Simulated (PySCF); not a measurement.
These 2 structures share the formula C7H6OS. The calculation used PBE0-D3(BJ)/def2-SVP geometry optimisation, gas phase (PySCF 2.14.0). One conformer each; no zero-point energy, no entropy. No frequencies were run at this level. Point groups hold within 0.08 Å.

Question: Order them by energy at this level, lowest first, and give relative energies in kcal/mol.
A. `[O:1]=[CH:2][c:3]1[cH:4][cH:5][cH:6][cH:7][c:8]1[SH:9]` with O1–C2–C3–C4 180°, C7–C8–S9–H 180°
B. `[OH:1][c:2]1[cH:3][cH:4][c:5]([CH:6]=[S:7])[cH:8][cH:9]1` with H–O1–C2–C3 180°, C4–C5–C6–S7 0°

Answer: A (0.0), B (6.4).

As drawn, the lower has a C=O bond and an S–H bond, which the higher lacks; the higher has an O–H bond and a C=S bond, which the lower lacks.

| SMILES | E (Eh) | E rel (kcal/mol) | dipole (D) | point group | A, B, C (MHz) |
| --- | --- | --- | --- | --- | --- |
| O=Cc1ccccc1S | -742.87199 | 0.0 | 3.01 | Cs | 2163, 1313, 817.2 |
| Oc1ccc(C=S)cc1 | -742.86187 | 6.4 | 4.75 | Cs | 4758, 697.1, 608.0 |

As an exercise, what shares would exp(−E/RT) give at 2000 K from these electronic energies alone (no entropy, no degeneracies)?

RT = 3.974 kcal/mol: O=Cc1ccccc1S 83.2 %, Oc1ccc(C=S)cc1 16.8 %.

Timing: of two timed runs behind this (PBE0-D3(BJ)/def2-SVP geometry optimisation; inputs of 15 atoms), the shorter took 1.8 min of wall time and the longer 2.6 min, on one thread of Arm Neoverse N1 (where recorded). Some hosts were shared, so the times are rough.
